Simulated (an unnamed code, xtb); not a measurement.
**Relative energy of two isomers of C3H2N2O2S**

Structure I: `O=C(O)c1ncns1`, a singlet. Structure II: `O=C(O)c1ncsn1`, a singlet. Both are isolated molecules in the gas phase, relaxed with PBE0-D3(BJ)/def2-SVP; the shapes shown needn't be the lowest conformers.

I (Å):

```xyz
10

C    -0.7466   -1.0896   -1.0635
C    -0.2236   -1.5529    0.2462
C     0.5945   -1.6375    2.2402
N     0.2080   -0.8163    1.2316
N     0.4881   -2.9380    2.0926
O    -1.1226   -1.8590   -1.9101
O    -0.7499    0.2303   -1.1850
S    -0.1381   -3.2378    0.5973
H    -1.1056    0.4277   -2.0657
H     0.9922   -1.2242    3.1706
```

II (Å):

```xyz
10

C    -0.2954   -1.1262   -1.1458
C     0.0643   -1.5154    0.2554
C    -0.1458   -1.5928    2.4053
N    -0.6830   -1.1155    1.3235
N     1.1274   -2.2603    0.4518
O     0.3311   -1.4519   -2.1149
O    -1.3953   -0.3749   -1.1823
S     1.2664   -2.5212    2.0693
H    -1.5510   -0.1723   -2.1176
H    -0.5365   -1.4299    3.4130
```

Question: Estimate which is lower in electronic energy at CCSD(T)/def2-SVP + ΔMP2/def2-TZVPP, and by roughly how much.

Answer: The CCSD(T)/def2-SVP + ΔMP2/def2-TZVPP calculation puts structure I lower, by 8.9 kJ/mol.

Level by level:

```tsv
level	geometry	E(II) − E(I) (kJ/mol)	departure from the last row (kJ/mol)	job, with rough time for the two
GFN2-xTB	GFN2-xTB	+8.8	−0.2	optimisation
HF/STO-3G	GFN2-xTB	−2.2	−11.1	single point, 0.85 s
r2SCAN-D4/def2-SVP	GFN2-xTB	+11.6	+2.7	single point, 5.4 s
PBE0-D3(BJ)/def2-SVP	PBE0-D3(BJ)/def2-SVP	+10.1	+1.2	optimisation, 60 s
HF/def2-SVP	PBE0-D3(BJ)/def2-SVP	+6.3	−2.7	part of the CCSD(T) run
MP2/def2-SVP	PBE0-D3(BJ)/def2-SVP	+11.0	+2.1	part of the CCSD(T) run
CCSD(T)/def2-SVP	PBE0-D3(BJ)/def2-SVP	+8.9	0.0	single point
CCSD(T)/def2-SVP + ΔMP2/def2-TZVPP	PBE0-D3(BJ)/def2-SVP	+8.9		single point, 88 s
```

As drawn, both hold the same kinds of bond in the same numbers.

HF/STO-3G puts the two in the other order. The largest departure from CCSD(T)/def2-SVP + ΔMP2/def2-TZVPP is that of HF/STO-3G, 11.1 kJ/mol. The last row adds to CCSD(T) the change of the MP2 difference between the two basis sets, here 0.0 kJ/mol.

With thermal terms from frequencies at re-optimised GFN2-xTB minima (ideal gas, soft modes damped towards free rotors, one conformer each, 298.15 K, 1 atm): on the last row, ΔE + ΔZPE = +8.4, ΔH = +8.4, ΔG = +8.6 kJ/mol.

The correlated steps freeze 12 core orbitals. Codes used: unnamed code, xtb 6.7.1; the last row on 2 threads of Intel(R) Xeon(R) Processor @ 2.70GHz on a shared host.
